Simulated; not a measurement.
Results of a calculation; reference values are marked as such.
The lutetium ion Lu4+, 67 electrons, occupied as [Xe] 4f12.5 6s0.5 (fractional occupations, a model configuration). Level of theory: scalar-relativistic Kohn-Sham, BLYP, spin-polarised, spherical densities, point nucleus; open shells are filled with parallel spins first (spin-orbit coupling, left out, can overturn this in heavy ions) (a radial shooting solver on a logarithmic mesh with Libxc functionals).

Radial electron density D(r) = 4 pi r^2 rho(r):

r (bohr),D(r) (e/bohr),spin D(r)
0.001491,11.86,0.000590
0.002004,18.28,0.000899
0.002694,27.46,0.00133
0.003622,39.88,0.00188
0.00487,55.35,0.00249
0.006548,72.33,0.00301
0.008803,87.40,0.00315
0.01184,95.80,0.00256
0.01591,94.51,0.00118
0.02139,87.38,-0.000182
0.02876,87.03,0.000336
0.03867,103.8,0.00382
0.05199,125.9,0.00702
0.0699,124.5,0.00571
0.09398,102.7,0.0159
0.1264,103.8,0.0937
0.1699,116.9,0.329
0.2284,86.64,0.851
0.3071,56.73,1.69
0.4162,66.84,2.35
0.5595,56.01,2.18
0.7523,29.04,1.51
1.011,16.36,0.738
1.36,9.093,0.192
1.828,3.057,0.180
2.458,0.6971,0.285
3.305,0.1663,0.145
4.443,0.02204,0.0218
5.974,0.0007766,0.000776

D(r) has 4 maxima, at r = 0.0131, 0.0596, 0.166, 0.444 bohr, and minima at 0.0253, 0.108, 0.315 bohr, inside which lie 1.92, 11.08, 29.69 electrons.

The calculation behind this took 0.3 s (wall time) on one thread of Arm Neoverse V2. The host was shared, so the time is rough.
